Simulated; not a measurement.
The gradient vanishes at this geometry of AsH3 (point group C3v).

```xyz
4

As     0.0000     0.0000    -0.4806
H      1.2672     0.0000     0.3575
H     -0.6336     1.0974     0.3575
H     -0.6336    -1.0974     0.3575
```
Charge 0, spin multiplicity 1.

Problem. Is this stationary point a minimum or a saddle point for frozen-core CCSD(T)/def2-TZVP, restricted? Give the evidence from the Hessian.

Solution. Minimum. Modes (cm⁻¹): 941, 1036, 1036, 2238, 2248, 2248.
